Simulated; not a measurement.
The numbers below are computed, except where a source is named.
Species: the einsteinium ion Es95+. Configuration: [He] 2s2 (the NIST ground configuration). Code: a radial shooting solver on a logarithmic mesh with Libxc functionals. Model: Dirac Kohn-Sham, LB94 model potential, spin-unpolarised, spherical densities, finite nucleus; Fermi nuclear charge, rms radius 5.85 fm (estimated from 0.836 A^(1/3) + 0.57 fm).

Unscreened Slater integrals over Kohn-Sham orbitals (cm^-1). Large and small components are both included.

integral,value
"F0(2s1/2,2s1/2)",4125800
"F0(2s1/2,1s1/2)",6135500
"G0(2s1/2,1s1/2)",879990
"F0(1s1/2,1s1/2)",1.7463e+07

Time and hardware: the calculation behind this took 0.03 s on one thread (processor not recorded).
